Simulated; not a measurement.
All-electron atom: Sr XXV in [Ne] 3s1 3p2 4s1 (not the ground configuration).

All-electron calculation, scalar-relativistic Kohn-Sham, TASK exchange with Perdew-Wang LDA correlation, spin-polarised, spherical densities, finite nucleus; open shells are filled with parallel spins first (spin-orbit coupling, left out, can overturn this in heavy ions); meta-GGA in the generalised Kohn-Sham scheme; Fermi nuclear charge, rms radius 4.224 fm. Program: a radial shooting solver on a logarithmic mesh with Libxc functionals.

Energy parts (eV):
| part | energy |
|---|---|
| total | -75622.788 |
| kinetic | 77799.302 |
| electron-nucleus | -164774.325 |
| Hartree | 13230.476 |
| exchange-correlation | -1878.241 |

Orbitals (lengths in bohr, moments of r in powers of bohr; <r^-3> diverges for s and p1/2):
[
 {"orbital": "1s up", "occ.": "1", "eigenvalue (eV)": "-17124.37", "<r>": "0.03920", "<r^-3>": "-"},
 {"orbital": "1s down", "occ.": "1", "eigenvalue (eV)": "-17117.20", "<r>": "0.03919", "<r^-3>": "-"},
 {"orbital": "2s up", "occ.": "1", "eigenvalue (eV)": "-3271.081", "<r>": "0.1701", "<r^-3>": "-"},
 {"orbital": "2s down", "occ.": "1", "eigenvalue (eV)": "-3265.807", "<r>": "0.1698", "<r^-3>": "-"},
 {"orbital": "2p up", "occ.": "3", "eigenvalue (eV)": "-3039.898", "<r>": "0.1479", "<r^-3>": "1855"},
 {"orbital": "2p down", "occ.": "3", "eigenvalue (eV)": "-3033.136", "<r>": "0.1477", "<r^-3>": "1854"},
 {"orbital": "3s up", "occ.": "1", "eigenvalue (eV)": "-1231.683", "<r>": "0.4218", "<r^-3>": "-"},
 {"orbital": "3p up", "occ.": "2", "eigenvalue (eV)": "-1155.797", "<r>": "0.4106", "<r^-3>": "434.0"},
 {"orbital": "4s up", "occ.": "1", "eigenvalue (eV)": "-628.1704", "<r>": "0.8061", "<r^-3>": "-"}
]

The highest occupied level is 4s up at -628.17 eV. The density falls to 0.001 e/bohr^3 at r = 1.56 bohr. The spin density at the nucleus is 959.1 e/bohr^3 (1s -7.5, 2s -0.6, 3s 712.5, 4s 254.7).

Empty levels of this run are not shown, since the potential may be unsettled where no density lies.

The run behind this took 0.18 s of wall time on one thread (processor not recorded).
